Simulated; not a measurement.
Nudged elastic band run: CH5BF2O

Input:

```yaml
crystal:
  periodic: [false, false, false]
  atoms:
    - { symbol: B, position_ang: [-0.120413, 0.083227, 0.415285] }
    - { symbol: C, position_ang: [0.1744, 0.448596, 1.903598] }
    - { symbol: H, position_ang: [-0.658367, 0.196673, 2.56113] }
    - { symbol: H, position_ang: [1.072401, -0.045283, 2.275942] }
    - { symbol: H, position_ang: [0.34012, 1.527996, 1.993732] }
    - { symbol: F, position_ang: [0.866293, -0.055903, -0.484084] }
    - { symbol: F, position_ang: [-1.352397, 0.196084, -0.106356] }
    - { symbol: O, position_ang: [-0.332213, -2.241562, 0.65784] }
    - { symbol: H, position_ang: [0.249046, -2.563278, -0.047165] }
    - { symbol: H, position_ang: [-1.22977, -2.412952, 0.336775] }
basis:
  gaussian: { orbitals: def2-mTZVP }
hamiltonian:
  xc: b3lyp
neb:
  order_check: false
  images: 5
  f_tol: 0.03
  max_iterations: 60
  final_atoms:
    - { symbol: B, position_ang: [-0.21090019, -0.83557883, -1.04557212] }
    - { symbol: C, position_ang: [0.17698474, 0.19839523, 2.85518922] }
    - { symbol: H, position_ang: [-0.76181871, 0.16201473, 3.40791971] }
    - { symbol: H, position_ang: [0.98658846, 0.47125028, 3.5311343] }
    - { symbol: H, position_ang: [0.10437643, 0.94297689, 2.06349879] }
    - { symbol: F, position_ang: [0.93160448, -0.19627174, -1.24469847] }
    - { symbol: F, position_ang: [-1.34962718, -0.152785, -1.18185183] }
    - { symbol: O, position_ang: [-0.18835743, -2.14332411, -0.71343285] }
    - { symbol: H, position_ang: [-1.0640746, -2.53251544, -0.58821318] }
    - { symbol: H, position_ang: [0.38432399, -0.78056399, 2.42272345] }
  initial_path:
    images:
      - { positions_ang: [[-0.120413, 0.083227, 0.415285], [0.1744, 0.448596, 1.903598], [-0.658367, 0.196673, 2.56113], [1.072401, -0.045283, 2.275942], [0.34012, 1.527996, 1.993732], [0.866293, -0.055903, -0.484084], [-1.352397, 0.196084, -0.106356], [-0.332213, -2.241562, 0.65784], [0.249046, -2.563278, -0.047165], [-1.22977, -2.412952, 0.336775]] }
      - { positions_ang: [[-0.12437598, 0.03231811, 0.26455539], [0.12904364, 0.32720677, 1.90223465], [-0.73538394, 0.03594656, 2.50200861], [1.01563651, -0.20395737, 2.26550938], [0.29326792, 1.4012761, 2.05377752], [0.89186455, -0.04262942, -0.58956787], [-1.34263694, 0.05501786, -0.2655953], [-0.26907308, -2.04209071, 0.64925858], [-0.01825742, -2.4713972, -0.04099384], [-0.83098526, -1.95809269, 0.76550988]] }
      - { positions_ang: [[-0.12833896, -0.01859077, 0.11382577], [0.08368728, 0.20581754, 1.9008713], [-0.81240088, -0.12477988, 2.44288723], [0.95887202, -0.36263174, 2.25507676], [0.24641584, 1.2745562, 2.11382305], [0.9174361, -0.02935585, -0.69505174], [-1.33287689, -0.08604828, -0.4248346], [-0.20593315, -1.84261943, 0.64067716], [-0.28556083, -2.3795164, -0.03482268], [-0.43220053, -1.50323339, 1.19424475]] }
      - { positions_ang: [[-0.13230193, -0.06949966, -0.03690384], [0.03833091, 0.08442831, 1.89950795], [-0.88941782, -0.28550632, 2.38376584], [0.90210753, -0.52130611, 2.24464414], [0.19956376, 1.1478363, 2.17386857], [0.94300765, -0.01608227, -0.80053561], [-1.32311683, -0.22711443, -0.58407389], [-0.14279323, -1.64314814, 0.63209573], [-0.55286425, -2.28763559, -0.02865152], [-0.03341579, -1.04837408, 1.62297963]] }
      - { positions_ang: [[-0.15850135, -0.32485938, -0.3731266], [0.08454886, 0.12241728, 2.21806837], [-0.84688478, -0.13633264, 2.72515046], [0.93026784, -0.19045398, 2.67347419], [0.16783465, 1.07954983, 2.13707865], [0.9392066, -0.07614543, -0.9485899], [-1.33195362, -0.20233795, -0.78333321], [-0.15798129, -1.80987346, 0.1835862], [-0.7232677, -2.36926221, -0.21517207], [0.1058308, -0.95910405, 1.8895609]] }
      - { positions_ang: [[-0.18470077, -0.58021911, -0.70934936], [0.1307668, 0.16040626, 2.5366288], [-0.80435174, 0.01284104, 3.06653509], [0.95842815, 0.14039815, 3.10230425], [0.13610554, 1.01126336, 2.10028872], [0.93540554, -0.13620859, -1.09664418], [-1.3407904, -0.17756148, -0.98259252], [-0.17316936, -1.97659879, -0.26492333], [-0.89367115, -2.45088883, -0.40169263], [0.2450774, -0.86983402, 2.15614217]] }
      - { positions_ang: [[-0.21090019, -0.83557883, -1.04557212], [0.17698474, 0.19839523, 2.85518922], [-0.76181871, 0.16201473, 3.40791971], [0.98658846, 0.47125028, 3.5311343], [0.10437643, 0.94297689, 2.06349879], [0.93160448, -0.19627174, -1.24469847], [-1.34962718, -0.152785, -1.18185183], [-0.18835743, -2.14332411, -0.71343285], [-1.0640746, -2.53251544, -0.58821318], [0.38432399, -0.78056399, 2.42272345]] }
```

Launched with:

```bash
$ dft run input.yaml --threads 4 --pin off --max-ram 5120MiB --backend cpu --events-out ev --progress --plain --runs-dir out
```

Output, in part (warnings, iteration lines, the closing report on the highest movable image, with atoms numbered from 0):

```
NEB end point (image 0): max|allowed force component| = 1.388e-2 eV/Å (the criterion of neb.relax_end_points is 1.000e-2)
NEB end point (image 6): max|allowed force component| = 2.433e-2 eV/Å (the criterion of neb.relax_end_points is 1.000e-2)
NEB iter   1: max|band force component| = 8.975e1 eV/Å  barrier→ = 11.7677 eV  barrier← = 12.9191 eV  Δτ_max = 0.1978 Å  (193 SCF iters)
NEB iter   2: max|band force component| = 1.925e1 eV/Å  barrier→ = 2.6575 eV  barrier← = 3.8089 eV  Δτ_max = 0.1976 Å  (176 SCF iters)
NEB iter   3: max|band force component| = 1.135e1 eV/Å  barrier→ = 2.4591 eV  barrier← = 3.6105 eV  Δτ_max = 0.2000 Å  (171 SCF iters)
NEB iter   4: max|band force component| = 4.248e0 eV/Å  barrier→ = 1.9142 eV  barrier← = 3.0657 eV  Δτ_max = 0.2000 Å  (172 SCF iters)
NEB iter   5: max|band force component| = 1.172e0 eV/Å  barrier→ = 1.6126 eV  barrier← = 2.7640 eV  Δτ_max = 0.1873 Å  (164 SCF iters)
NEB iter   6: max|band force component| = 7.733e-1 eV/Å  barrier→ = 1.6226 eV  barrier← = 2.7741 eV  Δτ_max = 0.0624 Å  (150 SCF iters)
NEB iter   7: max|band force component| = 6.994e-1 eV/Å  barrier→ = 1.5823 eV  barrier← = 2.7337 eV  CI = image 3  Δτ_max = 0.0882 Å  (152 SCF iters)
NEB iter   8: max|band force component| = 2.928e-1 eV/Å  barrier→ = 1.6041 eV  barrier← = 2.7555 eV  CI = image 3  Δτ_max = 0.0378 Å  (152 SCF iters)
NEB iter   9: max|band force component| = 1.523e-1 eV/Å  barrier→ = 1.6004 eV  barrier← = 2.7518 eV  CI = image 3  Δτ_max = 0.0687 Å  (152 SCF iters)
NEB iter  10: max|band force component| = 1.637e-1 eV/Å  barrier→ = 1.5956 eV  barrier← = 2.7471 eV  CI = image 3  Δτ_max = 0.0344 Å  (153 SCF iters)
NEB iter  11: max|band force component| = 9.038e-2 eV/Å  barrier→ = 1.5931 eV  barrier← = 2.7446 eV  CI = image 3  Δτ_max = 0.0343 Å  (154 SCF iters)
NEB iter  12: max|band force component| = 9.955e-2 eV/Å  barrier→ = 1.5922 eV  barrier← = 2.7436 eV  CI = image 3  Δτ_max = 0.0172 Å  (154 SCF iters)
NEB iter  13: max|band force component| = 4.220e-2 eV/Å  barrier→ = 1.5918 eV  barrier← = 2.7433 eV  CI = image 3  Δτ_max = 0.0301 Å  (158 SCF iters)
NEB iter  14: max|band force component| = 4.194e-2 eV/Å  barrier→ = 1.5915 eV  barrier← = 2.7430 eV  CI = image 3  Δτ_max = 0.0343 Å  (158 SCF iters)
NEB iter  15: max|band force component| = 4.296e-2 eV/Å  barrier→ = 1.5912 eV  barrier← = 2.7427 eV  CI = image 3  Δτ_max = 0.0172 Å  (159 SCF iters)
NEB iter  16: max|band force component| = 5.233e-2 eV/Å  barrier→ = 1.5909 eV  barrier← = 2.7424 eV  CI = image 3  Δτ_max = 0.0086 Å  (158 SCF iters)
NEB iter  17: max|band force component| = 5.315e-2 eV/Å  barrier→ = 1.5908 eV  barrier← = 2.7422 eV  CI = image 3  Δτ_max = 0.0043 Å  (160 SCF iters)
NEB iter  18: max|band force component| = 1.944e-2 eV/Å  barrier→ = 1.5907 eV  barrier← = 2.7421 eV  CI = image 3  Δτ_max = 0.0086 Å  (163 SCF iters)
NEB iter  19: max|band force component| = 1.516e-2 eV/Å  barrier→ = 1.5905 eV  barrier← = 2.7419 eV  CI = image 3  Δτ_max = 0.0000 Å  (251 SCF iters)
Total energy: -9281.85071289 eV, -341.1017222344 hartree
Atom 0 at    -0.053084    -0.356455     0.137066 Å, force     0.015120    -0.003358     0.003343 eV/Å
Atom 1 at     0.016957     0.015202     1.906722 Å, force     0.010041    -0.000870    -0.005574 eV/Å
Atom 2 at    -0.840091    -0.183076     2.553565 Å, force    -0.000431    -0.001423     0.003045 eV/Å
Atom 3 at     0.949796    -0.146785     2.448089 Å, force    -0.000532     0.000708    -0.001848 eV/Å
Atom 4 at    -0.023562     1.082880     1.681884 Å, force    -0.005260    -0.000279     0.000783 eV/Å
Atom 5 at     1.044536     0.152939    -0.461274 Å, force    -0.003585     0.003214    -0.001117 eV/Å
Atom 6 at    -1.265026     0.033502    -0.347288 Å, force    -0.003510    -0.000429    -0.000525 eV/Å
Atom 7 at     0.027816    -1.902118     0.245950 Å, force     0.000170    -0.004485     0.001587 eV/Å
Atom 8 at    -0.831179    -2.300408     0.033244 Å, force    -0.000609     0.002044    -0.003692 eV/Å
Atom 9 at    -0.017063    -1.262085     1.308739 Å, force    -0.011406     0.004878     0.003997 eV/Å
Dipole moment:    -0.255175    -0.306372     0.503520 e Å
```

It converged. The band force fell under the threshold earlier too, but the program's further tests of the path sent the band on. Neighbouring images differ by up to 2.4 eV, so the band resolves the path poorly. A vibrational analysis at the climbing image gives one clearly imaginary mode, 1530i cm⁻¹: a first-order saddle point. The orbitals stay closed-shell, which can raise the energy where a bond breaks towards radicals; this wasn't checked here.

Final band (atoms are numbered from 1 in the order of the input):

```
image  path coordinate (Å)  energy (kJ/mol)  B1–C2 (Å)  O8–H10 (Å)  B1–O8 (Å)
    0                 0.00              0.0       1.56        0.97       2.35
    1                 1.15              3.6       1.56        0.97       2.35
    2                 2.29             10.1       1.58        0.97       1.99
    3                 3.44            153.5       1.81        1.24       1.55
    4                 4.54            -79.0       2.69        2.10       1.36
    5                 5.64           -109.5       3.38        2.78       1.35
    6                 6.74           -111.1       4.05        3.47       1.35
```

The run took 120 s on 4 threads of Arm Neoverse V1, on a shared host, peak memory 0.25 GiB.
